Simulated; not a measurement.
The numbers below are computed, except where a source is named.
Question: Coulomb parameter of the 5d shell of neutral rhenium in the model configuration [Xe] 4f14 5d6 6s1, as a second difference U = [E(n + 0.5) + E(n - 0.5) - 2 E(n)] / (0.5)^2 with all orbitals relaxed. "Bare": the charge of the atom changes with n. "Screened": the 6s shell takes up the change at fixed total charge, which measures U(5d,5d) + U(6s,6s) - 2 U(5d,6s). Level of theory: Dirac Kohn-Sham, PBEsol, spin-unpolarised, spherical densities, point nucleus; open shells are shared between the two j in proportion to 2j + 1 (a radial shooting solver on a logarithmic mesh with Libxc functionals). Estimate both.

Answer: U(bare) = 7.816 eV, U(screened by 6s) = 0.638 eV. The step up makes a negative ion, whose loosely bound charge lowers the bare value.

Run times: 5 timed runs behind this took 0.19 to 0.25 s of wall time each (median 0.19 s), on one thread (processor not recorded).
